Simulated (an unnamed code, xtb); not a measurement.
## Isomers of CH6BISi in order of energy

9 gas-phase structures of CH6BISi, found in a search over its isomers (lower ones may exist). Each was relaxed with GFN2-xTB; where two conformers were screened, the lower at r2SCAN-D4/def2-SVP is listed:

A. `B[Si@@H](C)I`, a singlet
B. `[BH3-][Si+](C)I`, a singlet
C. `[SiH3]CBI`, a singlet
D. `BC[SiH2]I`, a singlet
E. `CB([SiH3])I`, a singlet
F. `C[SiH2]BI`, a singlet
G. `CB[SiH2]I`, a singlet
H. `C[BH2-][SiH+]I`, a singlet
I. a singlet given by its coordinates

I (Å):

```xyz
10

C    -2.3334   -1.3784    2.1715
B    -1.6326   -0.3042   -0.9885
I    -3.1654   -2.0987   -1.3354
Si   -1.3401   -1.4305    0.5502
H    -1.6922   -1.1079    3.0067
H    -3.1295   -0.6395    2.1188
H    -2.7893   -2.3383    2.4038
H    -0.5646   -2.6806    0.6081
H    -2.2735    0.6759   -0.8640
H    -0.8710   -0.3333   -1.8853
```

Close contacts (Å): C1–Si4 1.90, B2–I3 2.39, B2–Si4 1.93, I3–Si4 2.71, C1–H5 1.09, C1–H6 1.09, C1–H7 1.09, B2–H9 1.18, B2–H10 1.18, Si4–H8 1.47.

Problem. Make a reasoned guess at their ranking by r2SCAN-D4/def2-SVP single-point energy.

Solution. Calculated order at r2SCAN-D4/def2-SVP: C (0.0), D (1.2), E (4.8), G (6.0), I (7.8), A (8.7), F (10.4), B (16.0), H (27.7) kcal/mol. Less than 1 kcal/mol parts I and A, so the order within that pair means little.

Energies above the lowest of each column, in kcal/mol; the last columns are at PBE-D3(BJ)/def2-SVP geometries and were run for some of them only (a dash: not run or not comparable):

```
structure  GFN2-xTB  HF/STO-3G  r2SCAN-D4/def2-SVP  PBE-D3(BJ)/def2-SVP  CCSD(T)/def2-SVP + ΔMP2/def2-TZVPP
        C       3.0        3.6                 0.0                  0.0                                 0.0
        D       0.0        0.0                 1.2                  1.7                                 0.0
        E      17.7       10.1                 4.8                  3.3                                   –
        G       7.0        6.2                 6.0                  2.9                                 6.3
        I       8.2       14.2                 7.8                    –                                   –
        A      11.8        7.5                 8.7                    –                                   –
        F      20.0       10.0                10.4                    –                                   –
        B       8.8       30.4                16.0                    –                                   –
        H      12.0       43.6                27.7                    –                                   –
```

CCSD(T)/def2-SVP + ΔMP2/def2-TZVPP has C and D within 1 kcal/mol of each other at the bottom, and every level picks one of them. CCSD(T)/def2-SVP + ΔMP2/def2-TZVPP orders those it was run on as D (0.0), C (0.0), G (6.3) kcal/mol. Less than 1 kcal/mol parts D and C, so the order within that pair means little. Some further structures that were screened fall inside this span and aren't listed. Flexible structures stand in one conformer each, not always the lowest. Frequencies (PBE-D3(BJ)/def2-SVP) were run for C, D, G alone. Atoms past krypton carry core potentials in the def2 sets, without spin–orbit terms. ΔMP2 is the change of the MP2 energy from the smaller to the larger basis.

Over these structures GFN2-xTB departs from r2SCAN-D4/def2-SVP by 5.9 kcal/mol on average once a common shift is removed. The r2SCAN-D4/def2-SVP energy: about 1.6 s on a shared host (unnamed code).

Hardware for the timed runs behind this: 2 threads of Intel Xeon at 2.7 GHz. The machines were shared with other jobs. The unnamed code was a development build.
